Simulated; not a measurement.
The first iterations of a band of Cl3HOTi + H2 (8 atoms, charge 0, multiplicity 1).

These are results of RKS PBE0-D4/def2-SVP, not measurements.

```yaml
movable_images: 5
climbing_image: yes
spring: 5.0 eV/Å²
optimiser: quadratic models (default)
start_path: through a guess of the saddle point
force_threshold: 0.05 eV/Å
iteration_limit: 60
end_points: relaxed
```

Image 0:

```xyz
8
Properties=species:S:1:pos:R:3
Ti -0.223 0.276 -0.041
Cl -0.280 0.408 2.131
Cl 1.825 0.368 -0.770
O -1.127 1.593 -0.702
H -1.985 1.828 -1.071
Cl -1.181 -1.566 -0.677
H 1.747 -2.593 1.196
H 1.499 -2.263 1.836
```

Image 6:

```xyz
8
Properties=species:S:1:pos:R:3
Ti 0.063 -0.613 -0.808
Cl 0.254 0.751 2.812
Cl 2.008 0.229 -1.272
O -1.033 0.493 -0.060
H -0.985 1.076 0.716
Cl -0.858 -1.979 -2.232
H 0.416 -1.529 0.554
H 0.410 -0.377 2.191
```

| iteration | highest image above the first end (eV) | largest band force component (eV/Å) |
| --- | --- | --- |
| 1 | 10.634 | 61.693 |
| 2 | 2.675 | 10.098 |
| 3 | 2.122 | 5.848 |
| 4 | 1.903 | 2.555 |
| 5 | 1.702 | 1.133 |
| 6 | 1.929 | 2.835 |
| 7 | 1.687 | 0.641 |
| 8 | 2.103 | 1.438 |
| 9 | 1.758 | 0.752 |

Problem. Does the band converge within its limit, and where does its top end?

Solution. The forces met the threshold. It ended after 28 iterations with the highest image 1.606 eV above the first end. A vibrational analysis at the climbing image gives one clearly imaginary mode, 85i cm⁻¹: a first-order saddle point. The orbitals stay closed-shell, which can raise the energy where a bond breaks towards radicals; this wasn't checked here.

Time of the run: 6 min on 4 threads of Arm Neoverse V1, with other jobs on the host, peak memory 0.32 GiB.
